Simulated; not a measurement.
Correlation energies from several functionals, in hartree. Species: Cd [Kr] 4d10 5s2; Cn [Rn] 5f14 6d10 7s2. All-electron calculation, non-relativistic Kohn-Sham, PBE, spin-polarised, spherical densities, point nucleus. Program: a radial shooting solver on a logarithmic mesh with Libxc functionals. Every spin shell is full or empty, so the densities are truly spherical. Functionals are evaluated on that one density, not self-consistently.

functional       Cd       Cn
PW92        -4.5509  -12.205
VWN5        -4.5708  -12.251
PZ          -4.5491  -12.223
Wigner      -2.5600  -6.0869
PBE         -2.5342  -7.4206
PBEsol      -2.8705  -8.2425
LYP         -2.4248  -6.2578
P86         -2.8749  -8.2945
PW91        -2.7373  -7.9250
OP (B88)    -2.3502  -6.1745
revTPSS     -2.5696  -7.4677
SCAN        -2.5396  -7.4755
B95         -3.0775  -9.2860
Tao-Mo      -2.4472  -7.2921

Of two timed runs behind this, the shorter needed 0.18 s of wall time and the longer 0.3 s, on one thread (processor not recorded).
